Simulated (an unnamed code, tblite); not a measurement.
Forces on diborane mono Et (C₂H₁₀B₂) at its PBE-D4/def2-SVP geometry. The state is a singlet with charge 0.

The xTB rows come from tblite.

GFN1-xTB (tblite), largest force 1.00 eV/Å:

```xyz
14
positions Å, forces eV/Å
B    -0.788    0.297    0.646   -0.236    0.330    0.288
C     0.475    1.082    0.101   -0.074    0.911    0.402
C     1.443    0.349   -0.833    0.359   -0.408   -0.399
H    -1.578    0.845    1.392    0.447   -0.176   -0.370
H    -0.453   -0.890    1.222   -0.146    0.058   -0.192
B    -1.173   -1.402    0.242   -0.186   -0.775   -0.177
H    -0.445   -2.032   -0.494   -0.453    0.251    0.403
H    -2.171   -1.897    0.721    0.556    0.176   -0.306
H    -1.514   -0.275   -0.353    0.118   -0.094    0.197
H     1.016    1.472    0.994   -0.063   -0.304   -0.483
H     0.088    2.007   -0.386    0.279   -0.501    0.026
H     0.935   -0.004   -1.755    0.146    0.260    0.486
H     2.286    0.996   -1.149   -0.488   -0.223    0.242
H     1.879   -0.549   -0.349   -0.260    0.494   -0.118
```

GFN2-xTB (tblite), largest force 1.03 eV/Å:

```
B -0.859 -0.224 0.492
C 0.068 0.971 0.330
C 0.295 -0.304 -0.316
H 0.670 -0.107 -0.493
H -0.227 0.153 -0.392
B -0.079 -0.552 -0.162
H -0.656 0.221 0.528
H 0.705 0.127 -0.425
H 0.281 -0.141 0.360
H 0.004 -0.243 -0.566
H 0.398 -0.470 0.020
H 0.198 0.287 0.562
H -0.507 -0.288 0.229
H -0.292 0.569 -0.167
```

PBE0-D4/def2-TZVP (unnamed code), largest force 0.54 eV/Å:

```
B -0.166 -0.117 0.066
C 0.011 0.376 0.138
C 0.177 -0.183 -0.190
H 0.311 -0.228 -0.298
H -0.176 0.100 -0.257
B 0.001 0.007 0.002
H -0.279 0.261 0.290
H 0.394 0.206 -0.185
H 0.172 -0.101 0.259
H -0.211 -0.212 -0.424
H 0.195 -0.446 0.180
H 0.218 0.182 0.448
H -0.425 -0.282 0.176
H -0.221 0.436 -0.206
```

Wall times with 14 atoms in the input: PBE0-D4/def2-TZVP single point in the unnamed code, 2.3 s on 4 threads, on Arm Neoverse V2. The hosts were shared, and the unnamed code was a development build.
